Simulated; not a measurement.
Reactions of `COBB(F)Cl`.

Calculated with an electronic-structure code (gas phase, PBE0-D4/def2-TZVP geometries, no zero-point term in ΔE). CCSD(T)/CBS adds triple-zeta CCSD(T) − MP2 to the extrapolated MP2 energy (def2 sets, frozen cores). This one scheme is used for every species. For Se outer-core shells are correlated without core-valence functions, which leaves a few kJ/mol of doubt a bond. Scalar relativity is left out up to krypton. One conformer a species, not always the lowest.

(1) Order these by ΔE at CCSD(T)/CBS, lowest first. (Estimate.)
A. `COBB(F)Cl` + `CCO` → `CCOB(F)Cl` + `BOC`
B. `COBB(F)Cl` + NH₃ → `NB(F)Cl` + `BOC`
C. `COBB(F)Cl` + `C[SeH]` → `C[Se]B(F)Cl` + `BOC`
D. `COBB(F)Cl` + H₂Se → `FB(Cl)[SeH]` + `BOC`
E. `COBB(F)Cl` + `O[SiH3]` → `FB(Cl)O[SiH3]` + `BOC`

Largest T1 diagnostic: 0.014, for `COBB(F)Cl`.

Results:

(1) A (-38.5 kcal/mol), E (-36.3 kcal/mol), B (-33.0 kcal/mol), C (-20.9 kcal/mol), D (-18.8 kcal/mol).

Wall-clock times of runs on species here: PBE0-D4/def2-TZVP vibrational analysis (12 runs), 4.5 s to 3.7 min each. They ran on 2 to 4 threads of various AMD EPYC, Arm Neoverse and Intel Xeon processors (where recorded). Some shared hosts; development build.
